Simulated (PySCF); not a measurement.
Isomers C7H10F2:

A. SMILES C[C@@]1(F)CCC=C(F)C1
B. SMILES CC1=C[C@@H](F)CC[C@H]1F
C. `InChI=1S/C7H10F2/c1-7(9)4-2-6(8)3-5-7/h2,4,6H,3,5H2,1H3/t6-,7-/m1/s1`

Spectrum 1. $^{13}$C{$^{1}$H} NMR (computed): δ 168.2 (C), 107.7 (CH), 95.4 (C), 42.6 (CH2), 37.3 (CH2), 25.2 (CH3), 24.1 (CH2).

Spectrum 2. $^{13}$C{$^{1}$H} NMR (computed): δ 142.7 (CH), 138.9 (CH), 94.2 (C), 91.9 (CH), 37.8 (CH2), 33.3 (CH2), 28.5 (CH3).

Spectrum 3. $^{13}$C{$^{1}$H} NMR (computed): δ 143.1 (C), 139.0 (CH), 92.5 (CH), 88.8 (CH), 31.2 (CH2), 28.2 (CH2), 24.2 (CH3).

- NMR shieldings at PBE0/pcSseg-1/GIAO
- GFN2-xTB geometry
- program: PySCF
- a single conformation, non-relativistic Hamiltonian, one averaged value for each set of equivalent atoms, no solvent

δ = σ(ref) − σ, references computed at the same level: TMS for $^{13}$C (σref 186.93). Splittings of carbon signals by F and P are missing where no couplings were computed. Shifts are as computed. Against solution values, carbons near 30 ppm lie about +3 ppm off and those near 130 ppm about +5 ppm. Of 1309 compounds with measured shifts, 239 miss one by over three times the rms of a fit or turn the order of signals round; such compounds aren't used in these exercises.

Which spectrum belongs to which compound?

Answers

1–A, 2–C, 3–B.

- Spectrum 1 (A): 7 $^{13}$C signals; δC 107.7 is an alkene CH; δC 95.4 is a fully substituted sp3 carbon bonded to F.
- Spectrum 2 (C): 7 $^{13}$C signals; δC 142.7 is an alkene CH; δC 138.9 is an alkene CH.
- Spectrum 3 (B): 7 $^{13}$C signals; δC 143.1 is a fully substituted alkene carbon; δC 139.0 is an alkene CH.

Timing: 3 timed runs behind this (PBE0/pcSseg-1 NMR shielding; inputs of 19 atoms) took 39 to 71 s of wall time each, on one thread of various Arm Neoverse processors. The hosts were shared with other jobs, which can slow a run.
